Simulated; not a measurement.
Consider the ligand exchange at a Ge–C bond: `FC#[C][GeH3]` + `O[SiH2]S` → `O[SiH2][S][GeH3]` + `C#CF`.

Gas-phase electronic energies from the program, PBE0-D4/def2-TZVP geometries. CBS: MP2 limit from def2 TZ/QZ plus the TZ coupled-cluster correction, frozen cores. This one scheme is used for every species. DFT in def2-TZVPP. For Ge outer-core shells are correlated without core-valence functions, which leaves a few kJ/mol of doubt a bond. Scalar relativity is left out up to krypton. Each species was taken in one conformer, which may not be the lowest.

(1) Is it downhill or uphill in electronic energy at CCSD(T)/CBS, and by how much? (Estimate.)

(2) What do these levels give: r2SCAN-D4, ωB97X-V, ωB97M-V, r2SCAN, HF/def2-QZVPP, CCSD/CBS(def2)? (Best estimate.)

Largest T1 diagnostic among the species: 0.013.

Answers

(1) Computed: Downhill: ΔE = -6.0 kcal/mol.

(2) The program gave: r2SCAN-D4 -6.1, ωB97X-V -5.6, ωB97M-V -6.1, r2SCAN -5.8, HF/def2-QZVPP -4.4, CCSD/CBS(def2) -5.8 kcal/mol.

The D4 term adds −1.8 kcal/mol with B3LYP and −1.0 kcal/mol with PBE0; it sums over pairs of atoms, weighted by their polarisabilities, and B3LYP, whose exchange is more repulsive, gets the larger term.

B3LYP here is the variant with VWN-RPA as its local correlation; programs differ in this.

Wall times of runs on species here (4 to 10 atoms): r2SCAN-D4/def2-TZVPP single point (4 runs), 1.6 to 7.5 s each on 2 to 4 threads; PBE0-D4/def2-TZVP vibrational analysis (3 runs), 20 s to 1.9 min each on 2 threads. They ran on various AMD EPYC and Intel Xeon processors. The hosts were shared with other jobs. The program was a development build.
